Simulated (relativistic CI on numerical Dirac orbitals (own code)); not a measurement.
# What each ingredient does to the levels of Lr47+

Base calculation: Dirac-Coulomb-Breit CI, KLI orbitals optimised for each configuration, model QED (radiative potential, 1s self-energy scaled to tabulated hydrogen-like ionisation energies), unscaled Slater integrals.

CI space (outside the closed core [Ar] 3d10): 4s2 4p6 4d10 4f10, 4s2 4p6 4d9 4f11, 4s2 4p6 4d10 4f9 5s, 4s2 4p6 4d8 4f12, 4s2 4p5 4d10 4f11, 4s2 4p6 4d10 4f8 5s2, 4s2 4p4 4d10 4f12, 4s 4p6 4d10 4f11, 4s2 4p5 4d9 4f12, 4p6 4d10 4f12, 4s 4p6 4d9 4f12. Levels of other configurations are missing.

Variants: (1) one mean potential for all configurations; (2) only the first configuration. Shifts of the energy above 4s2 4p6 4d10 4f10 5I_8, in cm⁻¹, for the lowest level and the first level of each name with at least 55 % of one term (blank where a level changes its place among those of its configuration and J or its character, or is not in the variant):

```tsv
Level	Base	Δ(1)	Δ(2)
4s2 4p6 4d10 4f10 5I_8	0	0	0
4s2 4p6 4d10 4f10 5I_7	181802	-337	-160
4s2 4p6 4d10 4f10 3L_9	252509	-222	-1437
4s2 4p6 4d10 4f10 3M_10	281414	-197	-2424
4s2 4p6 4d10 4f10 3F_2	354991	-67	+7708
4s2 4p6 4d10 4f10 5I_6	389591	-599	+1200
4s2 4p6 4d10 4f10 5F_2	434369	-516	+4168
4s2 4p6 4d10 4f10 3M_9	461863	-527	-2080
4s2 4p6 4d10 4f10 5G_4	462537	-467	+4288
```

At this charge energies of transitions that change n are usually good to better than 1 %, and those within a shell (Δn = 0) to a few per cent.

Ionisation energy from the two ground configurations alone: base 2491 eV. The NIST ASD value (theoretical) is 2380 eV. The gap of more than 2 % comes from missing correlation, or from a tabulated value that is itself an estimate.

LS names give the leading component of a level, which can be under half, so a name can repeat, a term be missing and a line seem to break the LS rules.

Timing: 3 timed runs behind this needed 0.08 to 3 s of wall time each, on one thread (processor not recorded).
